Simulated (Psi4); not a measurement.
C6H13O (SMILES [CH2]C(C)CC(C)O), doublet, geometry from GFN2-xTB.

Here is a job for Psi4.
```
memory 2 GB

molecule mol {
0 2
C    -1.385426   -1.246117   -1.158260
C    -1.281644   -0.781560    0.237417
C    -2.066712    0.506019    0.473819
C     0.196911   -0.644188    0.664779
C     0.998287    0.309930   -0.227567
C     2.489919   -0.026826   -0.195510
O     0.774205    1.630347    0.229659
H    -0.800273   -2.081416   -1.492898
H    -2.076324   -0.797064   -1.843326
H    -1.703532   -1.559055    0.901847
H    -3.107006    0.372851    0.185306
H    -2.029430    0.784855    1.523779
H    -1.640764    1.319222   -0.105366
H     0.248040   -0.273467    1.688973
H     0.662524   -1.629860    0.626602
H     0.628256    0.209413   -1.264173
H     3.052859    0.675857   -0.809144
H     2.660869   -1.029080   -0.578346
H     2.860578    0.030799    0.825695
H     1.342551    2.230620   -0.264295
}

set {
  basis sto-3g
  reference uks
}

energy('blyp')
print_variables()
```

Problem. What does this run give for the total energy, dipole moment, number of basis functions?

Solution. 
| Item | Value |
|---|---|
| total energy | -307.5021 Eh |
| dipole moment | 1.13 D |
| number of basis functions | 48 |

These values belong to the state on which the SCF converged, which isn't shown to be the lowest.

Problem. Roughly what does it cost on one core?

Solution. about 24 core-seconds (a rough figure).
